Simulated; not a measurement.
Pa III, 89 electrons, occupied as [Rn] 5f2 6d1. All-electron calculation, Dirac Kohn-Sham, PBE, spin-unpolarised, spherical densities, point nucleus; open shells are shared between the two j in proportion to 2j + 1. Program: a radial shooting solver on a logarithmic mesh with Libxc functionals.

Normalised radial functions P(r) = r R(r) (large component), r in bohr:

r           6p1/2    6d3/2
0.001619   0.0156   0.0001
0.002575   0.0247   0.0002
0.004128   0.0404   0.0005
0.006564   0.0658   0.0014
0.01044    0.1038   0.0042
0.0166     0.1488   0.0121
0.02641    0.1684   0.0324
0.042      0.0935   0.0746
0.0668    -0.1096   0.1292
0.1062    -0.2308   0.1222
0.169      0.0679  -0.0428
0.2687     0.3195  -0.1987
0.4274    -0.2355   0.0232
0.6797    -0.3840   0.3135
1.081      0.5674   0.0002
1.719      0.8742  -0.5566
2.734      0.3455  -0.6369
4.349      0.0396  -0.3080
6.917      0.0008  -0.0531

6p1/2: eigenvalue -41.303 eV, 4 radial nodes at r = 0.0533, 0.158, 0.368, 0.839 bohr, <r> = 1.69 bohr, 90 % of the charge inside 2.43 bohr. 6d3/2: eigenvalue -14.359 eV, 3 radial nodes at r = 0.154, 0.416, 1.08 bohr, <r> = 2.75 bohr, 90 % of the charge inside 4.11 bohr.

Time and hardware: the run behind this took 0.21 s of wall time on one thread (processor not recorded).
